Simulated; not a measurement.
The aim was a calculation of C₄H₁₁As, triplet, at the geometry of the source list (a higher spin typed on purpose: for a closed-shell molecule this is an excited state) with HF/6-31G.

Input for the program:
Input:
```yaml
crystal:
  periodic: [false, false, false]
  atoms:
    - {symbol: C, position_ang: [-0.08740000, 1.16880000, 0.76160000]}
    - {symbol: C, position_ang: [0.00820000, -0.09490000, -0.08360000]}
    - {symbol: C, position_ang: [-0.10500000, -1.32450000, 0.81330000]}
    - {symbol: C, position_ang: [-1.10940000, -0.10710000, -1.12230000]}
    - {symbol: As, position_ang: [1.77300000, -0.19690000, -1.06620000]}
    - {symbol: H, position_ang: [-1.03760000, 1.20090000, 1.29690000]}
    - {symbol: H, position_ang: [-0.02260000, 2.05890000, 0.13380000]}
    - {symbol: H, position_ang: [0.71770000, 1.20280000, 1.49660000]}
    - {symbol: H, position_ang: [-0.02570000, -2.24060000, 0.22260000]}
    - {symbol: H, position_ang: [-1.05540000, -1.33510000, 1.34390000]}
    - {symbol: H, position_ang: [0.69840000, -1.32720000, 1.55240000]}
    - {symbol: H, position_ang: [-1.06060000, -1.01630000, -1.72710000]}
    - {symbol: H, position_ang: [-1.01950000, 0.75420000, -1.78950000]}
    - {symbol: H, position_ang: [-2.08880000, -0.06700000, -0.64170000]}
    - {symbol: H, position_ang: [1.81890000, 1.27520000, -1.36110000]}
    - {symbol: H, position_ang: [2.59580000, 0.04890000, 0.17040000]}
basis:
  gaussian:
    orbitals: 6-31G
hamiltonian:
  xc: hf
magnetization: {spin_polarized: true, initial_magnetization: 4}
```

Output, abridged:

```
Functional definition: HF
1110 factors; integrals over basis functions are off by at most 3.1e-4 eV
mean field evaluation 1: about -65064.0534 eV, gradient 1.9e1 eV
mean field evaluation 2: about -65064.2760 eV, gradient 1.9e1 eV
mean field evaluation 4: about -65067.9623 eV, gradient 3.2e0 eV
mean field evaluation 8: about -65068.1613 eV, gradient 2.8e-1 eV
mean field evaluation 16: about -65068.1637 eV, gradient 3.8e-5 eV
mean field evaluation 32: about -65068.0530 eV, gradient 6.2e-1 eV
mean field evaluation 64: about -65066.6139 eV, gradient 6.2e0 eV
mean field -65068.16371216 eV, -2391.2109116366 hartree, gradient 1.1e-5 eV, S^2 6.016957; 1 other end points of the search recorded, 0 dependent functions left out
reference -65068.16371216 eV, -2391.2109116366 hartree; 36, 32 occupied and 51, 55 virtual orbitals, 1110 factors
Total energy: -65068.16371216 eV, -2391.2109116366 hartree
```

Question: Find the mistake and give the fix.

Answer: 4 unpaired electrons were typed, another state of the same parity. The run ends without an error, but with the wrong result: -2391.21091 Eh against -2391.44633 Eh for the correct input (147.7 kcal/mol). Signs: <S^2> 6.02 in place of 2.03. Mend: 2.
```diff
   xc: hf
-magnetization: {spin_polarized: true, initial_magnetization: 4}
+magnetization: {spin_polarized: true, initial_magnetization: 2}
```
